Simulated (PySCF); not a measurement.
Substituent effects on chemical shifts

Parent skeleton `[SiH3:1][CH2:2][CH:3]1[CH2:4][SiH2:5][SiH2:6]1`; one hydrogen on atom 5 is replaced by X. Hydrogens on one atom are averaged.

PySCF 2.14.0 with density-fitted response routines calculation with GFN2-xTB structure and NMR shieldings at PBE0/pcSseg-1/GIAO; one averaged value for each set of equivalent atoms, non-relativistic Hamiltonian, no solvent, one computed conformer.

Shifts are taken against calculated references (same method and geometry level): TMS for $^{29}$Si (σ = 349.16 ppm), $^{13}$C (σ = 186.93 ppm), $^{1}$H (σ = 31.72 ppm).

Known members:
| X | Si1 | C2 | C3 | C4 | Si5 | Si6 | H(Si1) | H(C2) | H(C3) |
| --- | --- | --- | --- | --- | --- | --- | --- | --- | --- |
| CH3 | -75.5 | 22.6 | 23.8 | 29.6 | -34.0 | -45.7 | 3.76 | 1.10 | 1.77 |
| propynyl | -75.4 | 22.3 | 25.7 | 31.6 | -61.1 | -42.2 | 3.75 | 1.09 | 2.08 |
| CONH2 | -75.4 | 22.1 | 24.7 | 25.5 | -54.0 | -38.6 | 3.83 | 1.11 | 1.86 |
| CH2F | -75.6 | 22.1 | 25.0 | 21.2 | -37.8 | -39.2 | 3.80 | 1.11 | 1.90 |
| NH2 | -74.8 | 21.2 | 23.4 | 36.6 | -16.3 | -32.6 | 3.77 | 1.09 | 1.81 |

Four more derivatives gave (δ, ppm):
```tsv
compound	Si1	C2	C3	C4	Si5	Si6	H(Si1)	H(C2)	H(C3)
1	-73.5	22.0	23.6	38.8	10.7	-44.7	3.78	1.09	1.78
2	-75.0	21.6	26.5	22.0	-31.7	-39.5	3.83	1.15	1.98
3	-75.5	21.9	23.6	25.0	-30.8	-35.2	3.80	1.10	1.79
4	-75.5	22.3	27.6	21.5	-47.9	-43.4	3.89	1.17	2.25
```

**Question.** Their substituents are CH2Cl, CHF2, CHO, OCH3. Which is which?

**Answer.** 1: X = OCH3 (CO[Si@@H]1C[C@@H](C[SiH3])[SiH2]1); 2: X = CHF2 (FC(F)[Si@@H]1C[C@H](C[SiH3])[SiH2]1); 3: X = CH2Cl ([SiH3]C[C@@H]1C[Si@H](CCl)[SiH2]1); 4: X = CHO (O=C[Si@@H]1C[C@@H](C[SiH3])[SiH2]1).

Timing: 9 timed runs behind this (PBE0/pcSseg-1 NMR shielding; inputs of 20 to 23 atoms) took 36 s to 3.3 min of wall time each (median 2.4 min), on one thread of various Arm Neoverse and Intel Xeon processors. The hosts were shared, so the times are rough.
